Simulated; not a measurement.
CH3Si, charge +1, singlet, at a GFN2-xTB geometry (a state made from the parent by changing its charge), atoms displaced at random by about 0.08 Å a coordinate; PBE/STO-3G, gradient run with an electronic-structure code.

Input for the program:
Input:
```yaml
crystal:
  periodic: [false, false, false]
  atoms:
    - {symbol: C, position_ang: [-1.10776509, -0.03360781, -0.04139290]}
    - {symbol: Si, position_ang: [0.72472046, 0.09321002, 0.04176363]}
    - {symbol: H, position_ang: [-1.36785306, -0.64780486, -0.94760463]}
    - {symbol: H, position_ang: [-1.49036631, 0.94502775, -0.19295508]}
    - {symbol: H, position_ang: [-1.43355517, -0.42985130, 1.04937732]}
basis:
  gaussian:
    orbitals: STO-3G
hamiltonian:
  xc: pbe
total_charge: 1
output: {forces: true}
```

What the program printed (banner, timings and long lists left out):

```
Functional definition: PBE
203 factors; integrals over basis functions are off by at most 1.8e-5 eV
mean field evaluation 1: about -8840.6997 eV, gradient 3.7e1 eV
mean field evaluation 2: about -8813.2427 eV, gradient 1.0e2 eV
mean field evaluation 4: about -8845.3826 eV, gradient 2.3e0 eV
mean field evaluation 8: about -8845.3599 eV, gradient 8.3e-2 eV
mean field -8845.35991349 eV, -325.0609812203 hartree, gradient 6.4e-5 eV, S^2 0.000000; 0 other end points of the search recorded, 0 dependent functions left out
the calculation of the forces begins
reference -8845.35993262 eV, -325.0609819235 hartree; 11, 11 occupied and 6, 6 virtual orbitals, 203 factors
Total energy: -8845.35993262 eV, -325.0609819235 hartree
Atom 0 at    -1.107765    -0.033608    -0.041393 Å, force     1.073558    -2.296510     2.034926 eV/Å
Atom 1 at     0.724720     0.093210     0.041764 Å, force     0.400701    -0.006264     0.023676 eV/Å
Atom 2 at    -1.367853    -0.647805    -0.947605 Å, force    -0.444641    -0.200250     0.830222 eV/Å
Atom 3 at    -1.490366     0.945028    -0.192955 Å, force    -1.178431     1.997131    -0.151059 eV/Å
Atom 4 at    -1.433555    -0.429851     1.049377 Å, force     0.148813     0.505893    -2.737764 eV/Å
Dipole moment:     0.259970     0.020195     0.017921 e Å
```
